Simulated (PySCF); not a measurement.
An unknown is described by computed data only.

Formula: C10H15N.

- Dipole: 0.83 D [wB97X-D/def2-SVPD]
- UV, first state: lowest singlet excitation: 5.02 eV (247 nm, f = 0.032) [TDDFT wB97X-D/def2-SVPD]
- Rotational structure: rotational constants A, B, C: 1.476, 1.096, 0.711 GHz [PBE0-D3(BJ)/def2-SVP]
- NMR, other nuclei: isotropic shieldings of nuclei other than C and H, by class: 216 (1 N) ppm [GIAO PBE/pcSseg-1]
- UV, strongest line: among the 10 lowest singlet transitions: S8 at 6.89 eV (180 nm, f = 0.434) [TDDFT wB97X-D/def2-SVPD]
- Couplings: largest of the computed one-bond spin–spin couplings (means over like bonds): 13C–1H +165.4, 13C–1H +163.6 (×2), 13C–1H +138.9 (×6), 13C–1H +133.2 (×6) Hz [B3LYP/pcJ-1, spin–dipole term left out]
- 13C NMR: chemical shifts (computed TMS as zero) by class: 152.5 (1 C), 139.8 (2 C), 131.6 (2 C), 127.0 (1 C), 42.8 (2 C), 22.0 (2 C) ppm [GIAO PBE/pcSseg-1]
- Polarisability: 127.4 au [wB97X-D/def2-SVPD]

Gas-phase values; electronic properties from PySCF, density fitting. Levels stand in brackets. Isolated species at its PBE0-D3(BJ)/def2-SVP geometry, gas phase. NMR classes are plain means over equivalent atoms (diastereotopic ones count apart unless rotation or inversion swaps them), as if these changed places fast.

Task: Give a SMILES that accounts for the data.

Result: Numbering: `[CH3:1][c:2]1[cH:3][cH:4][cH:5][c:6]([CH3:7])[c:8]1[N:9]([CH3:10])[CH3:11]`. Its formula, C10H15N, gives 4 degrees of unsaturation: 1 ring and 3 π bonds in the structure found (Kekulé form). 10 carbons fall into 6 classes; from least to most shielded: aromatic carbon bearing nitrogen [C8] (152.5 ppm), substituted aromatic carbon [C2/C6] (139.8 ppm, 2 C), aromatic CH carbon [C3/C5] (131.6 ppm, 2 C), aromatic CH carbon [C4] (127.0 ppm), N-methyl carbon [C10/C11] (42.8 ppm, 2 C, up to 2.4 ppm apart in this geometry), benzylic-type carbon [C1/C7] (22.0 ppm, 2 C). The other shieldings belong to: 216 ppm, aniline-type nitrogen [N9]. The couplings run between: +165.4 Hz, aromatic CH carbon [C4] and its hydrogen; +163.6 Hz, aromatic CH carbon [C3] and its hydrogen (with 1 like pair); +138.9 Hz, N-methyl carbon [C10] and its hydrogen (with 5 like pairs); +133.2 Hz, benzylic-type carbon [C1] and its hydrogen (with 5 like pairs). The optimised geometry has point group C1 and is an asymmetric top. Structure: `Cc1cccc(C)c1N(C)C`. Computed isomers that give other values at the same levels: `CCC(CC)c1ccncc1` (static isotropic polarisability: 121.8 au); `CCN(C)c1ccc(C)cc1` (rotational constant A: 2.452 GHz; this holds for the one conformer computed). The assignments are read from this structure; whether some other isomer fits the data as well wasn't checked.

The values belong to the conformer `[CH3:1][c:2]1[cH:3][cH:4][cH:5][c:6]([CH3:7])[c:8]1[N:9]([CH3:10])[CH3:11]`: C6–C8–N9–C10 80°.

Wall times with 26 atoms in the input: PBE/pcSseg-1 NMR shielding, 51 s; TDDFT wB97X-D/def2-SVPD (2 runs), 76 to 91 s each; B3LYP/pcJ-1 indirect spin-spin coupling, 1.8 min; PBE0-D3(BJ)/def2-SVP geometry optimisation (2 runs), 2.7 to 6.4 min each. They ran on 2 threads of various AMD EPYC and Intel Xeon processors. This isn't a like-for-like benchmark. The hosts were shared with other jobs.
